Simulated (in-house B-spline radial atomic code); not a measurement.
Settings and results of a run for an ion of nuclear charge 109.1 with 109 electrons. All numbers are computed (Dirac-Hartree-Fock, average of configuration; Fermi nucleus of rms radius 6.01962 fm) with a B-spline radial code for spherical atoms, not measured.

Command:
```bash
python run_scf.py task.json out
```
Settings (nuclear radius in fm, mass in u):
```
Z                109.1
configuration    [Rn] 5f14 6d7 7s2
hamiltonian      dirac
method           hf
spin_polarised   False
nucleus          fermi
rms_radius       6.01962
atomic_mass      277.15353
speed_of_light   137.035999084
```

Output (hartree, bohr):
```
 radial grid: 76 intervals, B-splines of order 8, outer radius 50 bohr

 iter        energy (Eh)    residual
    1      -44029.034252    3.63e+00
    2      -44034.557646    3.58e-01
    3      -44035.762122    1.07e-01
    4      -44035.789488    4.39e-02
    5      -44035.793203    8.26e-03
    6      -44035.793509    1.02e-03
    7      -44035.793520    9.86e-05
    8      -44035.793520    1.19e-05
    9      -44035.793520    3.63e-06
   10      -44035.793520    2.29e-06
   11      -44035.793520    3.59e-07

 total energy                    -44035.79352
 kinetic                           61004.4373
 electron-nucleus                -120259.9580
 electron-electron                 15219.7272

 orbital      occ     eigenvalue          <r>       <r^2>       <1/r>       r_max    small
 1s1/2      2.000     -6587.1742    0.0103246 0.000154605     173.966    0.005666  1.92e-01
 2s1/2      2.000     -1329.4312    0.0423655  0.00220561     46.1264     0.03643  4.72e-02
 2p1/2      2.000     -1290.8160    0.0331861  0.00144133      46.497     0.02424  4.77e-02
 2p3/2      4.000      -947.2036    0.0460204  0.00258843     27.8448     0.03569  3.67e-02
 3s1/2      2.000      -357.2272     0.111833   0.0145024     16.2731      0.1045  1.65e-02
 3p1/2      2.000      -339.0260     0.103765   0.0127415     16.2648     0.09539  1.66e-02
 3p3/2      4.000      -255.8567     0.126563   0.0186897     11.3193      0.1176  1.34e-02
 3d3/2      4.000      -227.9570      0.10818   0.0137559     11.1979     0.08919  1.32e-02
 3d5/2      6.000      -213.3529     0.114479   0.0152771     10.4175     0.09472  1.25e-02
 4s1/2      2.000      -102.3260     0.240292   0.0653992     6.92279      0.2315  6.36e-03
 4p1/2      2.000       -93.5519     0.236225   0.0637578     6.83444      0.2261  6.28e-03
 4p3/2      4.000       -69.8919     0.277343   0.0874977     5.18775      0.2664  5.10e-03
 4d3/2      4.000       -56.2870     0.269338   0.0836039     5.01087      0.2527  4.86e-03
 4d5/2      6.000       -52.3372      0.28063   0.0905295      4.7327      0.2634  4.59e-03
 5s1/2      2.000       -26.4571      0.48158    0.259467      3.1505      0.4646  2.30e-03
 5p1/2      2.000       -22.5541     0.491544    0.271542     3.04271      0.4704  2.19e-03
 5p3/2      4.000       -16.0054     0.572977    0.368468     2.42097      0.5464  1.74e-03
 4f5/2      6.000       -34.4759     0.260522   0.0783663     4.50441      0.2165  4.22e-03
 4f7/2      8.000       -33.3411     0.265792   0.0814137     4.40103      0.2211  4.11e-03
 5d3/2      4.000       -10.2560     0.611905    0.424568     2.20968      0.5682  1.49e-03
 5d5/2      6.000        -9.2896     0.637654    0.460731     2.09655      0.5909  1.39e-03
 6s1/2      2.000        -4.8047       1.0107     1.14153     1.37608      0.9396  6.49e-04
 6p1/2      2.000        -3.3876      1.08854     1.33157     1.26448       0.993  5.62e-04
 6p3/2      4.000        -2.0513      1.33326     2.00288    0.981216       1.189  3.73e-04
 5f5/2      6.000        -2.4873     0.762777    0.679871      1.7028      0.6474  9.65e-04
 5f7/2      8.000        -2.2958     0.781446    0.714231      1.6582      0.6606  9.25e-04
 6d3/2      2.800        -0.4665      1.84344      3.9842    0.707743        1.47  1.97e-04
 6d5/2      4.200        -0.3879      2.00127     4.72141    0.648355       1.568  1.64e-04
 7s1/2      2.000        -0.4151      2.74167     8.56606    0.469893       2.308  8.70e-05
```


For the Dirac Hamiltonian the kinetic term is c α·p + (β - 1)c².

Timing: the run behind this needed 1.9 s of wall time on one thread (processor not recorded).
